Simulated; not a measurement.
Species: Ag2+. Configuration: [Kr] 4d9. Method: Dirac Kohn-Sham, PBEsol, spin-unpolarised, spherical densities, finite nucleus; open shells are shared between the two j in proportion to 2j + 1; Fermi nuclear charge, rms radius 4.5454 fm; computed with a radial shooting solver on a logarithmic mesh with Libxc functionals.

Unscreened Slater integrals over Kohn-Sham orbitals (hartree). Large and small components are both included.

F0(4d5/2,4d5/2): 0.69044
F2(4d5/2,4d5/2): 0.34225
F4(4d5/2,4d5/2): 0.22312
F0(4d5/2,4d3/2): 0.69472
F2(4d5/2,4d3/2): 0.34439
G2(4d5/2,4d3/2): 0.34421
G4(4d5/2,4d3/2): 0.22446
F0(4d5/2,4p3/2): 0.77457
F2(4d5/2,4p3/2): 0.38049
G1(4d5/2,4p3/2): 0.47912
G3(4d5/2,4p3/2): 0.29232
F0(4d5/2,4p1/2): 0.78333
G3(4d5/2,4p1/2): 0.28959
F0(4d3/2,4d3/2): 0.69909
F2(4d3/2,4d3/2): 0.34664
F0(4d3/2,4p3/2): 0.78058
F2(4d3/2,4p3/2): 0.38486
G1(4d3/2,4p3/2): 0.48581
G3(4d3/2,4p3/2): 0.29656
F0(4d3/2,4p1/2): 0.78957
G1(4d3/2,4p1/2): 0.48266
F0(4p3/2,4p3/2): 0.89544
F2(4p3/2,4p3/2): 0.46858
F0(4p3/2,4p1/2): 0.90911
G2(4p3/2,4p1/2): 0.47430
F0(4p1/2,4p1/2): 0.92359

Timing: the run behind this took 0.09 s on one thread (processor not recorded).
